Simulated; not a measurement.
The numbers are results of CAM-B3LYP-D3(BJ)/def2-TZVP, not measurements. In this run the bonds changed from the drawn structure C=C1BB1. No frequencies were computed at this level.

Input:
```yaml
crystal:
  periodic: [false, false, false]
  atoms:
    - { symbol: C, position_ang: [-1.3375, -0.205598, 0.127287] }
    - { symbol: C, position_ang: [-0.039545, -0.00771, 0.003646] }
    - { symbol: B, position_ang: [1.200677, 0.875359, 0.193498] }
    - { symbol: B, position_ang: [1.350863, -0.483172, -0.435722] }
    - { symbol: H, position_ang: [-1.779076, -0.659595, 1.007816] }
    - { symbol: H, position_ang: [-2.048233, 0.072332, -0.643797] }
    - { symbol: H, position_ang: [1.13488, 1.930536, 0.672953] }
    - { symbol: H, position_ang: [1.517935, -1.522151, -0.925681] }
basis:
  gaussian: { orbitals: def2-tzvp }
hamiltonian:
  xc: cam_b3lyp
  dispersion: d3bj
relax:
  max_steps: 150
```

Output:

```
[...]
reference -3487.40102319 eV, -128.1596237569 hartree; 13, 13 occupied and 135, 135 virtual orbitals, 874 factors
relax step   7: F+E_penalty+E_count = -3487.50342031 eV  Δ(F+E_penalty+E_count) = -3.233e-2 eV  max|allowed force component| = 4.281e-1 eV/Å  Δτ_max = 0.1083 Å  (36 SCF iters, accepted)
these checks for a lower state are left out or cut short: starts, cluster_reference, orbital_swaps, neighbouring_geometries, increment
874 factors; their error is unknown
318 factors; integrals over basis functions are off by at most 1.7e-6 eV
mean field evaluation 64: about -3487.4040 eV, gradient 1.9e-4 eV
mean field -3487.40402878 eV, -128.1597342102 hartree, gradient 1.3e-5 eV, S^2 0.000000; 0 other end points of the search recorded, 0 dependent functions left out
reference -3487.40415360 eV, -128.1597387973 hartree; 13, 13 occupied and 135, 135 virtual orbitals, 874 factors
relax step   8: F+E_penalty+E_count = -3487.50670363 eV  Δ(F+E_penalty+E_count) = -3.283e-3 eV  max|allowed force component| = 5.637e-1 eV/Å  Δτ_max = 0.0429 Å  (34 SCF iters, accepted)
these checks for a lower state are left out or cut short: starts, cluster_reference, orbital_swaps, neighbouring_geometries, increment
874 factors; their error is unknown
318 factors; integrals over basis functions are off by at most 1.4e-6 eV
mean field -3487.51933980 eV, -128.1639718121 hartree, gradient 1.1e-5 eV, S^2 0.000000; 0 other end points of the search recorded, 0 dependent functions left out
reference -3487.51946363 eV, -128.1639763629 hartree; 13, 13 occupied and 135, 135 virtual orbitals, 874 factors
relax step   9: F+E_penalty+E_count = -3487.62258600 eV  Δ(F+E_penalty+E_count) = -1.159e-1 eV  max|allowed force component| = 5.701e-1 eV/Å  Δτ_max = 0.1911 Å  (41 SCF iters, accepted)
these checks for a lower state are left out or cut short: starts, cluster_reference, orbital_swaps, neighbouring_geometries, increment
874 factors; their error is unknown
318 factors; integrals over basis functions are off by at most 1.5e-6 eV
mean field -3487.58721904 eV, -128.1664663281 hartree, gradient 1.3e-5 eV, S^2 0.000000; 0 other end points of the search recorded, 0 dependent functions left out
reference -3487.58734195 eV, -128.1664708451 hartree; 13, 13 occupied and 135, 135 virtual orbitals, 874 factors
relax step  10: F+E_penalty+E_count = -3487.69105873 eV  Δ(F+E_penalty+E_count) = -6.847e-2 eV  max|allowed force component| = 1.920e0 eV/Å  Δτ_max = 0.1958 Å  (40 SCF iters, accepted)
these checks for a lower state are left out or cut short: starts, cluster_reference, orbital_swaps, neighbouring_geometries, increment
874 factors; their error is unknown
318 factors; integrals over basis functions are off by at most 1.4e-6 eV
mean field -3487.82385110 eV, -128.1751623961 hartree, gradient 1.3e-5 eV, S^2 0.000000; 0 other end points of the search recorded, 0 dependent functions left out
reference -3487.82397466 eV, -128.1751669367 hartree; 13, 13 occupied and 135, 135 virtual orbitals, 874 factors
relax step  11: F+E_penalty+E_count = -3487.92764586 eV  Δ(F+E_penalty+E_count) = -2.366e-1 eV  max|allowed force component| = 9.925e-1 eV/Å  Δτ_max = 0.2000 Å  (39 SCF iters, accepted)
these checks for a lower state are left out or cut short: starts, cluster_reference, orbital_swaps, neighbouring_geometries, increment
874 factors; their error is unknown
318 factors; integrals over basis functions are off by at most 1.1e-6 eV
mean field evaluation 96: about -3488.0421 eV, gradient 1.6e-4 eV
mean field -3488.04206238 eV, -128.1831815125 hartree, gradient 1.3e-5 eV, S^2 0.000000; 0 other end points of the search recorded, 0 dependent functions left out
reference -3488.04218595 eV, -128.1831860539 hartree; 13, 13 occupied and 135, 135 virtual orbitals, 874 factors
relax step  12: F+E_penalty+E_count = -3488.14091747 eV  Δ(F+E_penalty+E_count) = -2.133e-1 eV  max|allowed force component| = 8.940e-1 eV/Å  Δτ_max = 0.1948 Å  (39 SCF iters, accepted)
these checks for a lower state are left out or cut short: starts, cluster_reference, orbital_swaps, neighbouring_geometries, increment
874 factors; their error is unknown
318 factors; integrals over basis functions are off by at most 1.0e-6 eV
mean field -3488.12330320 eV, -128.1861670578 hartree, gradient 1.3e-5 eV, S^2 0.000000; 0 other end points of the search recorded, 0 dependent functions left out
reference -3488.12342614 eV, -128.1861715758 hartree; 13, 13 occupied and 135, 135 virtual orbitals, 874 factors
relax step  13: F+E_penalty+E_count = -3488.22187643 eV  Δ(F+E_penalty+E_count) = -8.096e-2 eV  max|allowed force component| = 1.390e0 eV/Å  Δτ_max = 0.1952 Å  (37 SCF iters, accepted)
these checks for a lower state are left out or cut short: starts, cluster_reference, orbital_swaps, neighbouring_geometries, increment
874 factors; their error is unknown
318 factors; integrals over basis functions are off by at most 8.7e-7 eV
mean field -3488.12068395 eV, -128.1860708020 hartree, gradient 1.6e-5 eV, S^2 0.000000; 0 other end points of the search recorded, 0 dependent functions left out
reference -3488.12080783 eV, -128.1860753546 hartree; 13, 13 occupied and 135, 135 virtual orbitals, 874 factors
relax step  14: F+E_penalty+E_count = -3488.21955427 eV  Δ(F+E_penalty+E_count) = +2.322e-3 eV  max|allowed force component| = 4.173e0 eV/Å  Δτ_max = 0.1962 Å  (34 SCF iters, rejected (line search))
these checks for a lower state are left out or cut short: starts, cluster_reference, orbital_swaps, neighbouring_geometries, increment
874 factors; their error is unknown
318 factors; integrals over basis functions are off by at most 1.0e-6 eV
mean field -3488.23787969 eV, -128.1903776661 hartree, gradient 1.3e-5 eV, S^2 0.000000; 0 other end points of the search recorded, 0 dependent functions left out
reference -3488.23800337 eV, -128.1903822111 hartree; 13, 13 occupied and 135, 135 virtual orbitals, 874 factors
relax step  15: F+E_penalty+E_count = -3488.33628257 eV  Δ(F+E_penalty+E_count) = -1.144e-1 eV  max|allowed force component| = 7.861e-1 eV/Å  Δτ_max = 0.0958 Å  (33 SCF iters, accepted)
these checks for a lower state are left out or cut short: starts, cluster_reference, orbital_swaps, neighbouring_geometries, increment
874 factors; their error is unknown
318 factors; integrals over basis functions are off by at most 9.7e-7 eV
mean field evaluation 128: about -3488.2937 eV, gradient 1.7e-5 eV
mean field -3488.29371542 eV, -128.1924295913 hartree, gradient 1.7e-5 eV, S^2 0.000000; 0 other end points of the search recorded, 0 dependent functions left out
reference -3488.29383926 eV, -128.1924341423 hartree; 13, 13 occupied and 135, 135 virtual orbitals, 874 factors
relax step  16: F+E_penalty+E_count = -3488.39210816 eV  Δ(F+E_penalty+E_count) = -5.583e-2 eV  max|allowed force component| = 6.438e-1 eV/Å  Δτ_max = 0.1000 Å  (34 SCF iters, accepted)
these checks for a lower state are left out or cut short: starts, cluster_reference, orbital_swaps, neighbouring_geometries, increment
874 factors; their error is unknown
318 factors; integrals over basis functions are off by at most 9.4e-7 eV
mean field -3488.33502073 eV, -128.1939475334 hartree, gradient 2.7e-5 eV, S^2 0.000000; 0 other end points of the search recorded, 0 dependent functions left out
reference -3488.33514514 eV, -128.1939521055 hartree; 13, 13 occupied and 135, 135 virtual orbitals, 874 factors
relax step  17: F+E_penalty+E_count = -3488.43328386 eV  Δ(F+E_penalty+E_count) = -4.118e-2 eV  max|allowed force component| = 6.146e-1 eV/Å  Δτ_max = 0.1500 Å  (33 SCF iters, accepted)
these checks for a lower state are left out or cut short: starts, cluster_reference, orbital_swaps, neighbouring_geometries, increment
874 factors; their error is unknown
318 factors; integrals over basis functions are off by at most 9.5e-7 eV
mean field -3488.34557502 eV, -128.1943353963 hartree, gradient 1.9e-5 eV, S^2 0.000000; 0 other end points of the search recorded, 0 dependent functions left out
reference -3488.34569955 eV, -128.1943399727 hartree; 13, 13 occupied and 135, 135 virtual orbitals, 874 factors
relax step  18: F+E_penalty+E_count = -3488.44410172 eV  Δ(F+E_penalty+E_count) = -1.082e-2 eV  max|allowed force component| = 4.880e-1 eV/Å  Δτ_max = 0.1330 Å  (33 SCF iters, accepted)
these checks for a lower state are left out or cut short: starts, cluster_reference, orbital_swaps, neighbouring_geometries, increment
874 factors; their error is unknown
318 factors; integrals over basis functions are off by at most 1.0e-6 eV
mean field -3488.33542865 eV, -128.1939625241 hartree, gradient 1.8e-5 eV, S^2 0.000000; 0 other end points of the search recorded, 0 dependent functions left out
reference -3488.33555313 eV, -128.1939670987 hartree; 13, 13 occupied and 135, 135 virtual orbitals, 874 factors
relax step  19: F+E_penalty+E_count = -3488.43391027 eV  Δ(F+E_penalty+E_count) = +1.019e-2 eV  max|allowed force component| = 6.353e-1 eV/Å  Δτ_max = 0.0521 Å  (34 SCF iters, rejected (line search))
these checks for a lower state are left out or cut short: starts, cluster_reference, orbital_swaps, neighbouring_geometries, increment
874 factors; their error is unknown
318 factors; integrals over basis functions are off by at most 9.5e-7 eV
mean field -3488.35785119 eV, -128.1947865375 hartree, gradient 1.6e-5 eV, S^2 0.000000; 0 other end points of the search recorded, 0 dependent functions left out
reference -3488.35797570 eV, -128.1947911130 hartree; 13, 13 occupied and 135, 135 virtual orbitals, 874 factors
relax step  20: F+E_penalty+E_count = -3488.45630195 eV  Δ(F+E_penalty+E_count) = -1.220e-2 eV  max|allowed force component| = 6.281e-2 eV/Å  Δτ_max = 0.0253 Å  (34 SCF iters, accepted)
these checks for a lower state are left out or cut short: starts, cluster_reference, orbital_swaps, neighbouring_geometries, increment
874 factors; their error is unknown
318 factors; integrals over basis functions are off by at most 9.4e-7 eV
mean field evaluation 160: about -3488.3563 eV, gradient 1.6e-4 eV
mean field -3488.35626814 eV, -128.1947283612 hartree, gradient 1.6e-5 eV, S^2 0.000000; 0 other end points of the search recorded, 0 dependent functions left out
reference -3488.35639265 eV, -128.1947329368 hartree; 13, 13 occupied and 135, 135 virtual orbitals, 874 factors
relax step  21: F+E_penalty+E_count = -3488.45468105 eV  Δ(F+E_penalty+E_count) = +1.621e-3 eV  max|allowed force component| = 3.884e-1 eV/Å  Δτ_max = 0.0127 Å  (34 SCF iters, rejected (line search))
these checks for a lower state are left out or cut short: starts, cluster_reference, orbital_swaps, neighbouring_geometries, increment
874 factors; their error is unknown
318 factors; integrals over basis functions are off by at most 9.5e-7 eV
mean field -3488.35827998 eV, -128.1948022952 hartree, gradient 1.6e-5 eV, S^2 0.000000; 0 other end points of the search recorded, 0 dependent functions left out
reference -3488.35840449 eV, -128.1948068706 hartree; 13, 13 occupied and 135, 135 virtual orbitals, 874 factors
relax step  22: F+E_penalty+E_count = -3488.45672677 eV  Δ(F+E_penalty+E_count) = -4.248e-4 eV  max|allowed force component| = 1.709e-2 eV/Å  Δτ_max = 0.0062 Å  (34 SCF iters, accepted)
these checks for a lower state are left out or cut short: starts, cluster_reference, orbital_swaps, neighbouring_geometries, increment
874 factors; their error is unknown
318 factors; integrals over basis functions are off by at most 9.5e-7 eV
mean field -3488.35842871 eV, -128.1948077607 hartree, gradient 1.6e-5 eV, S^2 0.000000; 0 other end points of the search recorded, 0 dependent functions left out
reference -3488.35855319 eV, -128.1948123355 hartree; 13, 13 occupied and 135, 135 virtual orbitals, 874 factors
relax step  23: F+E_penalty+E_count = -3488.45687259 eV  Δ(F+E_penalty+E_count) = -1.458e-4 eV  max|allowed force component| = 1.747e-2 eV/Å  Δτ_max = 0.0088 Å  (34 SCF iters, accepted)
these checks for a lower state are left out or cut short: starts, cluster_reference, orbital_swaps, neighbouring_geometries, increment
874 factors; their error is unknown
318 factors; integrals over basis functions are off by at most 9.4e-7 eV
mean field -3488.35845788 eV, -128.1948088330 hartree, gradient 1.6e-5 eV, S^2 0.000000; 0 other end points of the search recorded, 0 dependent functions left out
reference -3488.35858237 eV, -128.1948134076 hartree; 13, 13 occupied and 135, 135 virtual orbitals, 874 factors
relax step  24: F+E_penalty+E_count = -3488.45690014 eV  Δ(F+E_penalty+E_count) = -2.755e-5 eV  max|allowed force component| = 4.173e-3 eV/Å  Δτ_max = 0.0031 Å  (34 SCF iters, accepted)
874 factors; their error is unknown
318 factors; integrals over basis functions are off by at most 9.4e-7 eV
mean field evaluation 192: about -3482.2070 eV, gradient 5.1e1 eV
mean field -3488.35845788 eV, -128.1948088330 hartree, gradient 1.6e-5 eV, S^2 0.000000; 1 other end points of the search recorded, 0 dependent functions left out
reference -3488.35858237 eV, -128.1948134076 hartree; 13, 13 occupied and 135, 135 virtual orbitals, 874 factors
Total energy: -3488.45702462 eV, -128.1984310937 hartree
Atom 0 at    -1.170300     0.084228     0.228754 Å, force    -0.004173     0.002550     0.002295 eV/Å
Atom 1 at    -0.149048    -0.768250    -0.317176 Å, force     0.001517    -0.000131    -0.000752 eV/Å
Atom 2 at     0.343881     0.570434     0.197406 Å, force     0.002406    -0.002126    -0.001476 eV/Å
Atom 3 at     1.186994    -0.758017    -0.531052 Å, force    -0.002036     0.000973     0.000863 eV/Å
Atom 4 at    -1.608188    -0.183356     1.185488 Å, force     0.000727    -0.000093    -0.001366 eV/Å
Atom 5 at    -1.876348     0.545943    -0.454627 Å, force     0.001311    -0.001331     0.000333 eV/Å
Atom 6 at     0.978906     1.507653     0.510208 Å, force    -0.000736     0.000437     0.000411 eV/Å
Atom 7 at     2.294104    -0.998635    -0.819000 Å, force     0.000984    -0.000280    -0.000310 eV/Å
Dipole moment:    -0.037947     0.163995     0.079110 e Å
```

Cost: roughly 2.5 core-minutes.
